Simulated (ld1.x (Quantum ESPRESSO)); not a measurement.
Building the ultrasoft potential for Np (Z = 93) (PBE, scalar-relativistic).

Np, ultrasoft, made with ld1.x (Quantum ESPRESSO) 7.5 (PBE, scalar-relativistic). Core [Xe] 4f14, reference 5d10 5f4 6s2 6p6 6d1 7s2 7p0. Waves: 6s (bound): rcut 2.60, rcutus 2.80 bohr; 7s (bound): rcut 2.60, rcutus 2.80 bohr; 6p (bound): rcut 2.30, rcutus 2.45 bohr; 7p (bound, empty): rcut 2.30, rcutus 2.45 bohr; 5d (bound): rcut 1.10, rcutus 1.30 bohr; 6d (bound): rcut 1.10, rcutus 1.30 bohr; 5f (bound): rcut 1.65, rcutus 1.85 bohr; 5f channel at 1.1 Ry: rcut 1.65, rcutus 1.85 bohr. Local part: all-electron potential smoothed inside 2.45 bohr (lloc = -2). Core correction: a·sin(br)/r model core inside 0.95 bohr. Augmentation charge: built from norm-conserving waves at rcut, not smoothed further.

Problem. Is a potential produced?

Solution. No. ld1.x (Quantum ESPRESSO) 7.5 stopped with "chargeps: negative rho": the pseudo-density turned negative during the self-consistent test, most likely because a state had been found with a wrong node count and its wave set to zero before. Before that it printed "Warning: n=1, l=0 expected 0 nodes, found 1".

The run behind this lasted 1.7 s of wall time on one thread (processor not recorded).
